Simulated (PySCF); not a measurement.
Work out the structure from these simulated measurements.

Formula: C8H14OS.

| Item | Value |
| --- | --- |
| Rotational structure | rotational constants A, B, C: 2.399, 0.686, 0.593 GHz [GFN2-xTB] |
| 1H NMR | chemical shifts (computed TMS as zero) by class: 2.32 (3 H), 2.25 (1 H), 1.94 (1 H), 1.74 (1 H), 1.62 (1 H), 1.57 (1 H), 1.55 (1 H), 1.47 (1 H), 1.45 (1 H), 0.99 (1 H), 0.91 (1 H), 0.48 (1 H) ppm [GIAO PBE0/pcSseg-1] |
| Dipole | 4.23 D [PBE0/pcSseg-1] |
| NMR, other nuclei | isotropic shieldings of nuclei other than C and H, by class: 266 (1 O), 156 (1 S) ppm [GIAO PBE0/pcSseg-1] |
| 13C NMR | chemical shifts (computed TMS as zero) by class: 54.4 (1 C), 46.1 (1 C), 27.9 (1 C), 26.0 (1 C), 26.0 (1 C), 23.7 (1 C), 21.8 (1 C), 16.0 (1 C) ppm [GIAO PBE0/pcSseg-1] |

The electronic properties come from PySCF, for the isolated species, density fitting. Levels stand in brackets. Geometry: GFN2-xTB, one conformer, isolated molecule. Each NMR value is the plain mean over a class of atoms that symmetry, rotation or inversion makes alike.

Question: Give a SMILES that accounts for the data.

Answer: Numbering: `[CH3:1][S@@:2](=[O:3])[C@H:4]1[C@@H:5]2[CH2:6][CH2:7][CH2:8][CH2:9][C@H:10]12`. 8 carbons fall into 8 classes; from least to most shielded: ring sp3 carbon bound to sulfur [C4] (54.4 ppm), S-methyl carbon [C1] (46.1 ppm), ring CH2 carbon [C9] (27.9 ppm), ring CH2 carbon [C6] (26.0 ppm), ring CH2 carbon [C8] (26.0 ppm), ring CH2 carbon [C7] (23.7 ppm), sp3 carbon at a ring junction [C10] (21.8 ppm), sp3 carbon at a ring junction [C5] (16.0 ppm). Hydrogen classes from least to most shielded: 3 H on an S-methyl carbon, C1 (2.32 ppm, a mean of values up to 0.8 ppm apart in this geometry), 1 H on a ring CH2 carbon, C9 (2.25 ppm), 1 H on a ring CH2 carbon, C6 (1.94 ppm), 1 H on a ring CH2 carbon, C6 (1.74 ppm), 1 H on a ring CH2 carbon, C9 (1.62 ppm), 1 H on a ring CH2 carbon, C7 (1.57 ppm), 1 H on an sp3 carbon bound to sulfur, C4 (1.55 ppm), 1 H on a ring CH2 carbon, C8 (1.47 ppm), 1 H on an sp3 carbon at a ring junction, C10 (1.45 ppm), 1 H on a ring CH2 carbon, C8 (0.99 ppm), 1 H on a ring CH2 carbon, C7 (0.91 ppm), 1 H on an sp3 carbon at a ring junction, C5 (0.48 ppm). The other shieldings belong to: 266 ppm, sulfinyl oxygen [O3]; 156 ppm, sulfinyl sulfur [S2]. The optimised geometry has point group C1 and is an asymmetric top. Structure: `O=[S@@]([C@@H]1[C@@H]2[C@H]1CCCC2)C`. Computed isomers that give other values at the same levels: `C[S@@](=O)[C@H]1CCC2(CC2)C1` (13C chemical shifts (computed TMS as zero) by class: 76.4 (1 C), 45.2 (1 C), 39.1 (1 C), 38.0 (1 C), 31.4 (1 C), 19.6 (1 C), 18.8 (1 C), 18.2 (1 C) ppm); `C=C[C@@H](C)OC(=S)CCC` (13C chemical shifts (computed TMS as zero) by class: 235.4 (1 C), 147.8 (1 C), 123.3 (1 C), 82.9 (1 C), 52.7 (1 C), 30.9 (1 C), 21.6 (1 C), 15.1 (1 C) ppm); `CC(C)[C@@H]1CCC=C[S@@]1=O` (13C chemical shifts (computed TMS as zero) by class: 143.2 (1 C), 142.8 (1 C), 67.4 (1 C), 36.7 (1 C), 33.7 (1 C), 25.2 (1 C), 19.6 (1 C), 18.0 (1 C) ppm). The assignments are read from this structure; whether some other isomer fits the data as well wasn't checked. The mirror image fits equally.

Cost: 4 timed runs behind this (PBE0/pcSseg-1 NMR shielding; inputs of 24 atoms) took 64 s to 2.4 min of wall time each, on one thread of Intel Xeon at 2.7 GHz (where recorded). Some hosts were shared, so the times are rough.
